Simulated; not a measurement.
Pt(S2CMe)2 (C₄H₆PtS₄). Charge 0, multiplicity 1. Geometry PBE0-D4/def2-SVP, basis def2-TZVP.

```csv
atom,x (Å),y (Å),z (Å)
Pt1,-0.043,0.039,-0.005
S2,-0.344,-0.607,-2.258
C3,-1.438,-1.759,-1.685
C4,-2.130,-2.739,-2.562
S5,-1.626,-1.714,-0.007
H6,-3.097,-3.035,-2.130
H7,-2.279,-2.325,-3.569
H8,-1.508,-3.645,-2.656
S9,0.260,0.682,2.247
C10,1.377,1.815,1.677
C11,2.161,2.712,2.565
S12,1.543,1.789,-0.003
H13,2.445,3.633,2.039
H14,1.592,2.956,3.474
H15,3.086,2.197,2.874
```

| run | HOMO (eV) | LUMO (eV) |
| --- | --- | --- |
| A | -5.20 | -3.25 |
| B | -5.92 | -2.73 |
| C | -6.17 | -2.58 |
| D | -4.99 | -3.31 |
| E | -7.17 | -1.63 |

In the def2 sets Pt takes a core potential; there is no spin–orbit coupling. B3LYP takes the VWN-RPA correlation.

Task: The runs used B3LYP, BHLYP, PBE, PBE0, r2SCAN. Estimate which is which.

Result: A r2SCAN (0 % exact exchange); B B3LYP (20 % exact exchange); C PBE0 (25 % exact exchange); D PBE (0 % exact exchange); E BHLYP (50 % exact exchange). Exact exchange lowers occupied and raises empty levels; among semilocal functionals meta-GGAs tend to open the gap a little, and such runs are hard to tell apart. The gap grows from 1.68 eV (PBE) to 5.54 eV (BHLYP).

Cost: 5 timed runs behind this (inputs of 15 atoms) took 6.5 to 17 s of wall time each (median 14 s), on 4 threads of Intel Xeon Platinum 8175M. Among them: PBE0-D4/def2-TZVP single point, 14 s. Launch command: `dft run in.yaml --threads 4 --pin off --events-out ev --progress --plain --max-ram 8704MiB`. The hosts were shared, so the times are rough. The program was a development build.
